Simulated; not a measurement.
All-electron atom: the mercury ion Hg+ in [Xe] 4f14 5d10 6s1.

Calculated with a radial shooting solver on a logarithmic mesh with Libxc functionals: Dirac Kohn-Sham, Wu-Cohen GGA, spin-unpolarised, spherical densities, finite nucleus; Fermi nuclear charge, rms radius 5.4648 fm.

Energy parts (eV):
part                       energy
total                  -534858.50
kinetic                 616567.59
electron-nucleus      -1348329.96
Hartree                 207029.90
exchange-correlation    -10126.03

Orbitals (lengths in bohr, moments of r in powers of bohr; <r^-3> diverges for s and p1/2; r(90%) holds 90 % of the orbital's charge):
orbital,occ.,eigenvalue (eV),<r^-3>,<r>,r(90%),<r^2>
1s1/2,2,-82998.29,-,0.01660,0.0304,0.0003811
2s1/2,2,-14706.27,-,0.06927,0.109,0.005742
2p1/2,2,-14116.67,-,0.05692,0.0950,0.004054
2p3/2,4,-12168.94,21440,0.06560,0.107,0.005239
3s1/2,2,-3496.263,-,0.1802,0.265,0.03726
3p1/2,2,-3229.272,-,0.1704,0.257,0.03392
3p3/2,4,-2797.891,5010,0.1863,0.279,0.04031
3d3/2,4,-2353.358,876.4,0.1621,0.252,0.03086
3d5/2,6,-2260.914,723.1,0.1670,0.259,0.03260
4s1/2,2,-775.5240,-,0.3992,0.573,0.1801
4p1/2,2,-660.8173,-,0.4011,0.583,0.1833
4p3/2,4,-556.6064,1214,0.4354,0.631,0.2155
4d3/2,4,-368.5352,191.2,0.4425,0.660,0.2264
4d5/2,6,-349.1075,154.1,0.4537,0.676,0.2378
5s1/2,2,-126.9540,-,0.9024,1.29,0.9139
4f5/2,6,-107.0842,32.70,0.4793,0.767,0.2773
4f7/2,8,-102.8910,31.03,0.4860,0.778,0.2852
5p1/2,2,-89.0524,-,0.9719,1.41,1.068
5p3/2,4,-70.7424,209.1,1.069,1.55,1.294
5d3/2,4,-20.0282,19.14,1.437,2.22,2.433
5d5/2,6,-18.1528,14.78,1.498,2.32,2.652
6s1/2,1,-14.7726,-,2.495,3.67,7.055

The highest occupied level is 6s1/2 at -14.773 eV. Summed over all electrons, <r^2> = 50.37 bohr^2, which gives a Langevin (diamagnetic) susceptibility term of -39.9 x 10^-6 cm^3/mol. The electron density at the nucleus is 2.322e+06 e/bohr^3.

Time and hardware: the run behind this needed 0.18 s of wall time on one thread (processor not recorded).
